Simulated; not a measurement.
Polarisability of the neon ion Ne7+, [He] 2s1, at imaginary frequency. Calculated with a radial shooting solver on a logarithmic mesh with Libxc functionals: scalar-relativistic Kohn-Sham, LDA (Slater exchange, Perdew-Wang correlation), spin-polarised, spherical densities, finite nucleus; open shells are filled with parallel spins first; Fermi nuclear charge, rms radius 3.0055 fm. Response by self-consistent Sternheimer equations with the Hartree and adiabatic LDA kernel, the relativistic mass of each level held fixed and spin-orbit coupling left out.

w (hartree),alpha1(iw) (bohr^3),alpha2(iw) (bohr^5)
0.00266,0.3985,0.03880
0.0143,0.3983,0.03880
0.0360,0.3973,0.03880
0.0697,0.3939,0.03880
0.118,0.3855,0.03878
0.186,0.3677,0.03875
0.280,0.3350,0.03869
0.413,0.2830,0.03856
0.605,0.2147,0.03829
0.892,0.1432,0.03770
1.35,0.08490,0.03638
2.12,0.04656,0.03330
3.59,0.02451,0.02634
6.94,0.01132,0.01408
17.5,0.003381,0.003242

Static values: alpha1 = 0.3985 bohr^3 (0.05906 angstrom^3; uncoupled 0.4660), alpha2 = 0.03880 bohr^5, alpha3 = 0.02699 bohr^7. C6 = 0.08131, C8 = 0.07710, triple-dipole C9 = 0.02337 atomic units. One-pole (London) frequency 4 C6 / (3 alpha1^2) = 0.683 hartree, against 8.278 for minus the highest occupied eigenvalue.

The run behind this took 0.15 s of wall time on one thread (processor not recorded).
